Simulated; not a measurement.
Polarisabilities and homonuclear dispersion coefficients (atomic units). Method: scalar-relativistic Kohn-Sham, PBE, spin-polarised, spherical densities, finite nucleus; open shells are filled with parallel spins first (spin-orbit coupling, left out, can overturn this in heavy ions); Fermi nuclear charge, rms radius of each element as measured or else 0.836 A^(1/3) + 0.57 fm; computed with a radial shooting solver on a logarithmic mesh with Libxc functionals. Response by self-consistent Sternheimer equations with the Hartree and adiabatic LDA kernel, the relativistic mass of each level held fixed and spin-orbit coupling left out. For heavy and open-shell atoms this level of theory can miss by tens of per cent. "Uncoupled" leaves out the induced potential. Quadrupole and octupole values are given only where no p, d or f shell is open.

species,configuration,alpha1 (bohr^3),"alpha1, uncoupled",alpha2 (bohr^5),alpha3 (bohr^7),C6,C8,recommended alpha1
At,[Hg] 6p5,42.14,68.61,-,-,522.5,-,42 +/- 4
At+,[Hg] 6p4,24.64,39.82,-,-,247.1,-,-
At2+,[Hg] 6p3,15.95,25.73,-,-,131.9,-,-
At3+,[Hg] 6p2,11.18,18.53,-,-,77.59,-,-
At4+,[Hg] 6p1,7.969,13.78,-,-,46.74,-,-
At5+,[Hg],5.685,10.41,11.06,52.31,28.31,321.2,-
At6+,[Xe] 4f14 5d10 6s1,3.845,6.220,6.482,25.35,16.09,154.0,-

Recommended values: Schwerdtfeger and Nagle, table of static dipole polarisabilities (2023 update), measured or computed.

Time and hardware: 7 timed runs behind this needed 1.5 to 4.5 s of wall time each (median 1.6 s), on one thread (processor not recorded).
